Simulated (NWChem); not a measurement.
|  | SMILES | formula | geometry optimised at |
|---|---|---|---|
| A | [OH][Al]([Cl])[GeH3] | AlGeH4OCl | PBE-D3(BJ)/def2-SVP |
| B | BrBF | BHBrF | PBE0/def2-SVP |
| C | [Ge@H]([SiH3])([Cl])[OH] | GeSiH5OCl | PBE0/def2-SVP |
| D | N(=[CH]/[GeH3])/C#N | C2H4GeN2 | PBE-D3(BJ)/def2-SVP |

### Question
Rank by dipole moment, lowest first, as NWChem gives it at B3LYP/def2-SVP. Flexible species stand in one conformer each, which need not be the lowest.

### Answer
B (0.58 D), A (0.86 D), C (1.50 D), D (4.48 D)
